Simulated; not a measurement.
**Reading a saddle point**

A first-order saddle point of SnSiH$_{8}$S, singlet, PBE0-D4/def2-TZVP, with one imaginary mode of 1267i cm⁻¹:

Sn1  (-1.210, 0.013, -0.766)
Si2  (1.171, -0.924, 0.620)
H3  (-0.642, -1.440, -1.523)
H4  (-2.529, -0.337, 0.243)
H5  (-1.487, 1.095, -2.056)
H6  (0.241, 0.661, 0.722)
S7  (-0.505, 2.186, 0.792)
H8  (2.038, -0.545, 1.773)
H9  (2.029, -1.077, -0.587)
H10  (0.523, -2.229, 0.925)
H11  (0.370, 2.597, -0.141)
(Å)

Computed with an electronic-structure code (basis: def2-TZVPP and def2-QZVPP); correlated methods freeze the cores. Filled d shells of the heavier atoms are correlated. Core potentials replace the inner electrons of the atoms past krypton. The def2 sets are not built for correlating such inner shells, so the correlated values are less sure here. Extrapolation: Hartree–Fock as exp(−7.88 √X), correlation as X^−2.97.

(1) Which contacts change along the imaginary mode, and what lies on either side? (Judge from chemistry; the calculation decides.)

(2) Which side is lower, and how far does the saddle lie above each? (Judge from chemistry; the value comes from the calculation.)

No T1 diagnostic of these runs exceeds 0.016. The start structure is not quite a true minimum (one mode of 33i cm⁻¹).

Answers

(1) The calculation gives: The step is SnSiH₆ ([SiH3][SnH3]) + H₂S → SnH₄S ([SH][SnH3]) + SiH₄, with the molecules in contact on both sides. Shortening one way: Sn1–S7, Si2–H6; lengthening the same way: Sn1–Si2, H6–S7.
```json
{"pair": "Sn1–S7", "one side (Å)": "3.90", "saddle (Å)": "2.77", "other side (Å)": "2.40"}
{"pair": "Si2–H6", "one side (Å)": "3.99", "saddle (Å)": "1.84", "other side (Å)": "1.48"}
{"pair": "Sn1–Si2", "one side (Å)": "2.56", "saddle (Å)": "2.91", "other side (Å)": "4.19"}
{"pair": "H6–S7", "one side (Å)": "1.34", "saddle (Å)": "1.70", "other side (Å)": "3.81"}
```

(2) Computed: The side with Sn1–S7, Si2–H6 short is lower by 7.57 kcal/mol; the saddle lies 57.06 kcal/mol above it and 49.49 kcal/mol above the other (CCSD(T) at an estimated basis limit (MP2 extrapolated from triple and quadruple zeta, plus CCSD(T) − MP2 in triple zeta); electronic energies).

Labels in which every atom is bracketed show which atoms are joined, not bond orders.

For scale, one of the runs: CCSD(T)/def2-TZVPP, 246 basis functions, launched by `dft run in.yaml --threads 4 --pin off --events-out ev --progress --plain --max-ram 9574MiB`. Time: 2.7 min of wall clock on 4 CPU threads of an Intel Xeon; the host was shared. Peak host memory: 5 GiB.
